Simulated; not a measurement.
Intended: C4H5 (SMILES [CH2]C#CC), doublet (typed; the unrestricted solution is spin-contaminated), geometry from GFN2-xTB, HF/6-31G* in the program.

Here is a job for the program.
Input:
```yaml
crystal:
  periodic: [false, false, false]
  atoms:
    - {symbol: C, position_ang: [-0.01669866, -0.14473260, 2.05451619]}
    - {symbol: C, position_ang: [-0.00572650, -0.05021694, 0.70569704]}
    - {symbol: C, position_ang: [0.00420741, 0.03413279, -0.51310411]}
    - {symbol: C, position_ang: [0.01585773, 0.13725248, -1.95067878]}
    - {symbol: H, position_ang: [-0.29520732, -0.16125876, 2.21636137]}
    - {symbol: H, position_ang: [0.90273351, -0.16585290, 2.61141141]}
    - {symbol: H, position_ang: [-0.00059800, 1.18728795, -2.25276024]}
    - {symbol: H, position_ang: [0.91722312, -0.32377874, -2.35724285]}
    - {symbol: H, position_ang: [-0.86013765, -0.35645090, -2.37399048]}
basis:
  gaussian:
    orbitals: 6-31G*
hamiltonian:
  xc: hf
magnetization: {spin_polarized: true, initial_magnetization: 1}
```

The log (banner, timings and long lists left out):

```
Functional definition: HF
737 factors; integrals over basis functions are off by at most 7.9e-4 eV
mean field evaluation 1: about -4109.9101 eV, gradient 3.2e1 eV
mean field evaluation 2: about -4109.9244 eV, gradient 3.2e1 eV
mean field evaluation 4: about -4115.9202 eV, gradient 4.7e0 eV
mean field evaluation 8: about -4116.4250 eV, gradient 4.9e-1 eV
mean field evaluation 16: about -4116.4479 eV, gradient 2.3e-5 eV
mean field evaluation 32: about -4116.3937 eV, gradient 8.7e-1 eV
mean field -4116.44794279 eV, -151.2766716691 hartree, gradient 2.3e-5 eV, S^2 0.947150; 0 other end points of the search recorded, 0 dependent functions left out
reference -4116.44794279 eV, -151.2766716691 hartree; 15, 14 occupied and 55, 56 virtual orbitals, 737 factors
Total energy: -4116.44794279 eV, -151.2766716691 hartree
```

Q: Find the mistake and give the fix.

A: Two atoms were placed far too close. The run ends without an error, but with the wrong result: -151.27667 Eh against -154.29379 Eh for the correct input (3.02 Eh). Mend: move them back to a bonding distance.
```diff
-    - {symbol: H, position_ang: [-0.29520732, -0.16125876, 2.21636137]}
+    - {symbol: H, position_ang: [-0.94506085, -0.19981979, 2.59400011]}
```
